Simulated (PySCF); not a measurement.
All of these have the formula C2H7ClSi2. The calculation used TDDFT CAM-B3LYP/def2-SVPD, vertical, gas phase, core orbitals frozen in the response in PySCF. Geometries: PBE0-D3(BJ)/def2-SVP; one conformer of each isolated species. Triplets are in the Tamm–Dancoff approximation. 'Strongest' means the level of largest summed f among the lowest 10 singlets; it needn't be the same kind of state in each.

Task: Rank by computed lowest singlet excitation energy, highest first.
A. `[SiH3]/C=C(\[SiH3])Cl`
B. `Cl[SiH]1C[SiH2]C1`
C. `[SiH3]/C=C\[SiH2]Cl`
D. `[SiH3]/C=C/[SiH2]Cl`

Result: B (6.65 eV), D (5.97 eV), A (5.83 eV), C (5.65 eV).

```json
{"SMILES": "Cl[SiH]1C[SiH2]C1", "S1 (eV)": "6.65", "first f ≥ 0.01 (nm)": "159", "strongest (eV)": "7.77", "gap (eV)": "10.13", "HOMO (eV)": "-9.25", "α (au)": "87.1", "S1 mainly": "H→L+1 (64%)"}
{"SMILES": "[SiH3]/C=C/[SiH2]Cl", "S1 (eV)": "5.97", "first f ≥ 0.01 (nm)": "185", "strongest (eV)": "6.70", "gap (eV)": "9.47", "HOMO (eV)": "-9.52", "α (au)": "94.3", "S1 mainly": "H-1→L (91%)"}
{"SMILES": "[SiH3]/C=C(\\[SiH3])Cl", "S1 (eV)": "5.83", "first f ≥ 0.01 (nm)": "213", "strongest (eV)": "5.83", "gap (eV)": "8.68", "HOMO (eV)": "-8.99", "α (au)": "95.8", "S1 mainly": "H→L (96%)"}
{"SMILES": "[SiH3]/C=C\\[SiH2]Cl", "S1 (eV)": "5.65", "first f ≥ 0.01 (nm)": "198", "strongest (eV)": "6.27", "gap (eV)": "9.10", "HOMO (eV)": "-9.52", "α (au)": "91.4", "S1 mainly": "H-1→L (88%)"}
```

H and L stand for HOMO and LUMO.

- `Cl[SiH]1C[SiH2]C1`: Löwdin shares by element: HOMO carbon 34%, silicon 29% (atoms not listed hold the other 37%); LUMO (one of a set within 0.03 eV) silicon 35%, carbon 23% (atoms not listed hold the other 43%).
- `[SiH3]/C=C/[SiH2]Cl`: Löwdin shares by element: HOMO carbon 64%, silicon 15% (atoms not listed hold the other 20%); LUMO carbon 63%, silicon 19% (atoms not listed hold the other 18%).
- `[SiH3]/C=C(\[SiH3])Cl`: Löwdin shares by element: HOMO carbon 54%, chlorine 30%, silicon 6% or more; LUMO carbon 57%, silicon 21% (atoms not listed hold the other 22%).
- `[SiH3]/C=C\[SiH2]Cl`: Löwdin shares by element: HOMO carbon 67%, silicon 7% or more, chlorine 6% (atoms not listed hold the other 20%); LUMO carbon 55%, silicon 23% (atoms not listed hold the other 22%).

Without π bonds the low states are Rydberg-like; a valence basis with one diffuse set may place them up to an eV too high.

Run times: 4 timed runs behind this (TDDFT CAM-B3LYP/def2-SVPD; inputs of 12 atoms) took 98 s to 4.4 min of wall time each, on one thread of various Arm Neoverse processors. The hosts were shared with other jobs, which can slow a run.
